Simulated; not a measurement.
Values are calculated unless marked as measured or tabulated.
All-electron atom: Th II in [Rn] 6d1 7s1 7p1 (not the ground configuration). Code: a radial shooting solver on a logarithmic mesh with Libxc functionals. Model: scalar-relativistic Kohn-Sham, LDA (Slater exchange, Perdew-Wang correlation), spin-polarised, spherical densities, finite nucleus; open shells are filled with parallel spins first (spin-orbit coupling, left out, can overturn this in heavy ions); Fermi nuclear charge, rms radius 5.7848 fm.

Local quantities along the radius. ELF = 1/(1 + alpha^2) is the electron localisation function; alpha = (tau - tau_W)/tau_unif compares the Pauli kinetic energy density with that of the uniform gas (summed over spins). tau is taken from the large components.

| r (bohr) | ELF | alpha |
|---|---|---|
| 0.0005596 | 1.000 | 0.01790 |
| 0.0006567 | 1.000 | 0.01863 |
| 0.0007707 | 1.000 | 0.01952 |
| 0.0009116 | 1.000 | 0.02066 |
| 0.00107 | 1.000 | 0.02201 |
| 0.001255 | 0.999 | 0.02369 |
| 0.001473 | 0.999 | 0.02578 |
| 0.001729 | 0.999 | 0.02841 |
| 0.002029 | 0.999 | 0.03178 |
| 0.0024 | 0.999 | 0.03640 |
| 0.002816 | 0.998 | 0.04224 |
| 0.003305 | 0.998 | 0.05010 |
| 0.003879 | 0.996 | 0.06092 |
| 0.004552 | 0.994 | 0.07620 |
| 0.005341 | 0.990 | 0.09837 |
| 0.006319 | 0.982 | 0.1335 |
| 0.007415 | 0.967 | 0.1855 |
| 0.008701 | 0.933 | 0.2674 |
| 0.01021 | 0.864 | 0.3975 |
| 0.01198 | 0.736 | 0.5989 |
| 0.01406 | 0.562 | 0.8831 |
| 0.01663 | 0.404 | 1.215 |
| 0.01952 | 0.337 | 1.402 |
| 0.02291 | 0.364 | 1.322 |
| 0.02688 | 0.474 | 1.053 |
| 0.03155 | 0.616 | 0.7889 |
| 0.03732 | 0.720 | 0.6241 |
| 0.04379 | 0.742 | 0.5904 |
| 0.05139 | 0.677 | 0.6909 |
| 0.06031 | 0.523 | 0.9545 |
| 0.07077 | 0.377 | 1.286 |
| 0.08305 | 0.366 | 1.317 |
| 0.09825 | 0.510 | 0.9809 |
| 0.1153 | 0.663 | 0.7123 |
| 0.1353 | 0.705 | 0.6476 |
| 0.1588 | 0.589 | 0.8350 |
| 0.1863 | 0.366 | 1.317 |
| 0.2187 | 0.313 | 1.481 |
| 0.2587 | 0.513 | 0.9742 |
| 0.3035 | 0.690 | 0.6710 |
| 0.3562 | 0.706 | 0.6453 |
| 0.418 | 0.571 | 0.8672 |
| 0.4905 | 0.363 | 1.325 |
| 0.5803 | 0.347 | 1.371 |
| 0.6809 | 0.548 | 0.9082 |
| 0.7991 | 0.656 | 0.7241 |
| 0.9377 | 0.570 | 0.8688 |
| 1.1 | 0.403 | 1.216 |
| 1.291 | 0.365 | 1.318 |
| 1.528 | 0.518 | 0.9655 |
| 1.793 | 0.646 | 0.7404 |
| 2.104 | 0.589 | 0.8361 |
| 2.469 | 0.388 | 1.256 |
| 2.897 | 0.277 | 1.614 |
| 3.4 | 0.355 | 1.349 |
| 4.022 | 0.516 | 0.9681 |
| 4.72 | 0.566 | 0.8751 |
| 5.539 | 0.480 | 1.041 |
| 6.5 | 0.292 | 1.556 |
| 7.627 | 0.110 | 2.837 |
| 8.951 | 0.024 | 6.351 |
| 10.59 | 0.003 | 19.01 |
| 12.43 | 0.000 | 71.37 |

On this mesh the ELF has minima near r = 0.020, 0.083, 0.22, 0.58, 1.3, 2.9 bohr, which separate the shells, and maxima near 0.044 (0.74), 0.14 (0.70), 0.36 (0.71), 0.80 (0.66), 1.8 (0.65), 4.7 (0.57).

The run behind this needed 0.35 s of wall time on one thread (processor not recorded).
